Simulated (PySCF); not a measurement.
The PySCF input:
```python
from pyscf import gto, scf, dft, solvent

mol = gto.Mole()
mol.atom = '''
    C     1.20819554   -0.42966034    1.06416493
    C     0.49043344    0.73266312    0.40543835
    N    -0.22641037    0.30364346   -0.83562887
    C    -1.42209407   -0.52934039   -0.59034999
    H     1.89832467   -0.90914194    0.37369319
    H     1.78906932   -0.05563307    1.90226006
    H     0.51769078   -1.17158032    1.45349388
    H     1.21240254    1.50229004    0.12619463
    H    -0.24073111    1.17190644    1.08583959
    H     0.43509953   -0.22531988   -1.41926148
    H    -0.51037838    1.13745621   -1.36325979
    H    -2.12636509    0.01171041    0.03855902
    H    -1.90886751   -0.77565014   -1.53171003
    H    -1.14058148   -1.45351645   -0.09192683
'''
mol.basis = '6-31g*'
mol.charge = 1
mol.verbose = 3
mol.build()

mf = dft.RKS(mol)
mf.xc = 'pbe'
mf = mf.PCM()
mf.with_solvent.method = 'IEF-PCM'
mf.with_solvent.eps = 7.4257
mf.kernel()
```

### Question
Predict the total energy from PBE/6-31G*, IEF-PCM(tetrahydrofuran) (PySCF).

### Answer
-174.6846 Eh

### Question
Give the HOMO-LUMO gap at the level PBE/6-31G*, IEF-PCM(tetrahydrofuran).

### Answer
9.22 eV

### Question
Estimate the nuclear repulsion energy that PBE/6-31G*, IEF-PCM(tetrahydrofuran) returns for this input.

### Answer
143.7664 Eh

### Question
Estimate the HOMO energy that PBE/6-31G*, IEF-PCM(tetrahydrofuran) returns for this input.

### Answer
-9.29 eV

### Question
Predict the number of basis functions from PBE/6-31G*, IEF-PCM(tetrahydrofuran).

### Answer
76

### Question
What Mulliken (on the basis functions themselves) charges in atom order does PBE/6-31G*, IEF-PCM(tetrahydrofuran) give?

### Answer
C1 -0.53, C2 -0.22, N3 -0.56, C4 -0.41, H5 0.20, H6 0.22, H7 0.21, H8 0.23, H9 0.24, H10 0.44, H11 0.45, H12 0.24, H13 0.24, H14 0.25
